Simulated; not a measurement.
Reactions of GaH8NSi2 (`[SiH3][NH][GaH][SiH3]`).

Isolated molecules relaxed with PBE0-D4/def2-TZVP; ΔE leaves out vibrations. CCSD(T)/CBS adds triple-zeta CCSD(T) − MP2 to the extrapolated MP2 energy (def2 sets, frozen cores). This one scheme is used for every species. Functionals use def2-TZVPP. def2 core potentials past Kr. For Br, Ga, Te outer-core shells are correlated without core-valence functions, which leaves a few kJ/mol of doubt a bond. Scalar relativity is left out up to krypton. Each species was taken in one conformer, which may not be the lowest.

| reaction | B2PLYP (kJ/mol) | r2SCAN-D4 (kJ/mol) |
| --- | --- | --- |
| `[SiH3][NH][GaH][SiH3]` + `C=C[SiH2][SiH2]O` → `O[SiH2][GaH][SiH3]` + `C=C[SiH2]N[SiH3]` | -7 | -6 |
| `[SiH3][NH][GaH][SiH3]` + `OCCO` → `OCCO[SiH3]` + `[NH2][GaH][SiH3]` | -37 | -35 |
| `[SiH3][NH][GaH][SiH3]` + `ClC[TeH]` → `[SiH3][Te]CCl` + `[NH2][GaH][SiH3]` | -2 | -8 |
| `[SiH3][NH][GaH][SiH3]` + `O[SiH](F)F` → `[F][GaH][SiH3]` + `O[SiH](F)N[SiH3]` | 43 | 41 |
| `[SiH3][NH][GaH][SiH3]` + `BSC=O` → `B[S][GaH][SiH3]` + `O=CN[SiH3]` | -74 | -77 |
| `[SiH3][NH][GaH][SiH3]` + `B[SiH2]C` → `[CH3][GaH][SiH3]` + `B[SiH2]N[SiH3]` | 23 | 25 |
| `[SiH3][NH][GaH][SiH3]` + `O[SiH](F)F` → `F[SiH](F)O[SiH3]` + `[NH2][GaH][SiH3]` | -51 | -49 |
| `[SiH3][NH][GaH][SiH3]` + `CCN` → `N[CH2][GaH][SiH3]` + `CN[SiH3]` | 139 | 138 |
| `[SiH3][NH][GaH][SiH3]` + `N[SiH2]F` → `[NH2][GaH][SiH3]` + `F[SiH2]N[SiH3]` | 3 | 2 |
| `[SiH3][NH][GaH][SiH3]` + `C=CBr` → `[SiH3][GaH2]` + `C=C(Br)N[SiH3]` | 107 | 98 |

Give the CCSD(T)/CBS values in the same order. (Best estimate.)

The calculation gave: -5, -34, -5, 51, -72, 24, -49, 140, 2, 113 kJ/mol.

Largest T1 diagnostic: 0.018, for `BSC=O`.

Wall-clock times of runs on species here (6 to 14 atoms): PBE0-D4/def2-TZVPP single point (27 runs), 1.1 to 7 s each on 2 to 4 threads; PBE0-D4/def2-TZVP vibrational analysis (19 runs), 29 s to 3.1 min each on 2 to 4 threads, plus one NVIDIA H100 GPU for 2 of the runs. They ran on various AMD EPYC, Arm Neoverse and Intel Xeon processors (where recorded). Some hosts and some GPUs were shared with other jobs. The program was a development build.
